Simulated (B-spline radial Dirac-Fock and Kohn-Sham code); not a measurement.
Magnetic form factor of the 5f shell of Pu

System: atomic plutonium, 1s2 2s2 2p6 3s2 3p6 3d10 4s2 4p6 4d10 4f14 5s2 5p6 5d10 5f8 6s2 6p6 (an excited configuration).

The computed values come from a radial atomic solver: configuration-average Dirac-Fock orbitals. ⟨j_K⟩ is the integral of the 5f radial density with the spherical Bessel function j_K(4πsr), s = sin θ/λ.

Hund's rules give S = 3, L = 3, J = 6 for 5f8, so g = 1.500, and the dipole approximation is F = ⟨j0⟩ + C₂⟨j2⟩ with C₂ = (2 − g)/g = 0.333.

```csv
s (Å⁻¹),⟨j0⟩,⟨j2⟩,⟨j4⟩,⟨j6⟩,F (dipole)
0,1.0000,0.0000,0.0000,0.0000,1.0000
0.05,0.8838,0.0385,0.0047,0.0008,0.8967
0.1,0.7249,0.0793,0.0128,0.0045,0.7514
0.15,0.5677,0.1178,0.0207,0.0069,0.6069
0.2,0.4235,0.1474,0.0309,0.0095,0.4726
0.25,0.3006,0.1652,0.0425,0.0131,0.3556
0.3,0.2016,0.1716,0.0539,0.0174,0.2588
0.35,0.1258,0.1685,0.0642,0.0223,0.1819
0.4,0.0703,0.1583,0.0725,0.0273,0.1231
0.45,0.0318,0.1433,0.0785,0.0324,0.0796
0.5,0.0069,0.1256,0.0822,0.0371,0.0488
0.6,-0.0150,0.0887,0.0826,0.0448,0.0146
0.7,-0.0156,0.0559,0.0761,0.0495,0.0030
0.8,-0.0078,0.0308,0.0652,0.0511,0.0025
0.9,0.0016,0.0138,0.0526,0.0498,0.0062
1,0.0091,0.0036,0.0401,0.0463,0.0103
1.1,0.0140,-0.0015,0.0289,0.0413,0.0135
1.2,0.0162,-0.0031,0.0196,0.0356,0.0152
1.4,0.0152,-0.0009,0.0069,0.0239,0.0149
1.6,0.0108,0.0031,0.0008,0.0141,0.0118
```

Radial moments of the shell: ⟨r²⟩ = 9.867, ⟨r⁴⟩ = 1136, ⟨r⁶⟩ = 314100 in powers of bohr.
